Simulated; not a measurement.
Correlation energies from several functionals, in hartree. Species: Lr2+ [Rn] 5f14 7s1; Co16+ [Ne] 3s1; Rf3+ [Rn] 5f14 7s1; Si2+ [Ne] 3s2; La3+ [Xe]. Method: non-relativistic Kohn-Sham, r2SCAN, spin-polarised, spherical densities, point nucleus; meta-GGA in the generalised Kohn-Sham scheme; computed with a radial shooting solver on a logarithmic mesh with Libxc functionals. Every spin shell is full or empty, so the densities are truly spherical. Functionals are evaluated on that one density, not self-consistently.

| functional | Lr2+ | Co16+ | Rf3+ | Si2+ | La3+ |
|---|---|---|---|---|---|
| PW92 | -11.007 | -1.1561 | -11.073 | -0.96774 | -5.3509 |
| VWN5 | -11.050 | -1.1612 | -11.116 | -0.97237 | -5.3737 |
| Wigner | -5.4789 | -0.56700 | -5.4867 | -0.62333 | -2.9084 |
| Chachiyo | -10.898 | -1.1433 | -10.965 | -0.95044 | -5.2843 |
| PBEsol | -7.3782 | -0.53057 | -7.4164 | -0.51419 | -3.3908 |
| LYP | -5.6495 | -0.52287 | -5.6723 | -0.49707 | -2.8122 |
| P86 | -7.4188 | -0.57906 | -7.4581 | -0.49563 | -3.4068 |
| PW91 | -7.0944 | -0.51875 | -7.1336 | -0.48055 | -3.2457 |
| AM05 | -10.431 | -1.0468 | -10.497 | -0.87158 | -4.9961 |
| OP (B88) | -5.5724 | -0.50448 | -5.5966 | -0.47900 | -2.7417 |
| revTPSS | -6.6730 | -0.45219 | -6.7071 | -0.45084 | -3.0375 |
| SCAN | -6.6959 | -0.44559 | -6.7297 | -0.43722 | -2.9884 |
| B95 | -8.3093 | -0.62119 | -8.3677 | -0.51765 | -3.7031 |
| Tao-Mo | -6.5158 | -0.40666 | -6.5511 | -0.39410 | -2.9065 |

Run times: 5 timed runs behind this took 0.15 to 0.51 s of wall time each (median 0.29 s), on one thread (processor not recorded).
